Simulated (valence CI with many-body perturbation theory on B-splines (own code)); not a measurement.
Questions on Th LIX

Calculated by configuration interaction combined with many-body perturbation theory (CI+MBPT): four valence electrons over a frozen Dirac-Fock core [Ar] 3d10, radial functions for each j: 9 s, 9 p, 8 d, 6 f, 3 g, 1 h, with the one-electron correlation potential Σ1, the two-electron term Σ2, the three-electron term Σ3, Breit, model QED; selected CI, second order for the rest, scaled by the run's own slope (own B-spline code, finite nucleus).

The last digits are not significant, and no measured levels were compared; by estimate large intervals hold to a few tenths of a per cent, small ones and those within an open d or f shell to about a per cent.

Levels are named by their leading jj configuration (3d3/2^4 stands for four electrons in 3d with j = 3/2), which in mixed levels can hold well under half, so a name can repeat and another be missing.

Rates and lifetimes use the calculated energies. Strong lines usually hold to 10 to 20 %, long lifetimes can be off by a factor of two.

(1) What is the ground level?

(2) What is the ionisation energy?

(3) Where does the other parity begin?

(4) What are the static dipole polarisabilities of the lowest levels?

(5) Name the longest-lived excited levels whose lifetime is computed, and their main decay.

Results:

(1) (4s^2 4p1/2^2) J=0, composition 68 % 4s2 4p2 3P + 32 % 4s2 4p2 1S.

(2) 3944.7 eV; NIST lists 3943 ± 6 eV (theoretical).

(3) At (4s 4p1/2^2 4p3/2) J=2, 411.05 eV.

(4) (4s^2 4p1/2^2) J=0 0.00908 bohr³, of which the core gives 0.000779.

(5) (4s^2 4p1/2 4p3/2) J=2 at 276.02 eV lives 103 ns, mostly by E2 to (4s^2 4p1/2^2) J=0; (4s^2 4p1/2 4p3/2) J=1 at 270.42 eV lives 8.27 ns, mostly by M1 to (4s^2 4p1/2^2) J=0; (4s^2 4p3/2 4d5/2) J=4 at 816.16 eV lives 4.96 ns, mostly by E1 to (4s 4p1/2^2 4d5/2) J=3.

The calculation behind this needed 52 s of wall time on one thread of Arm Neoverse V1. The host was shared with other jobs, which can slow a run.
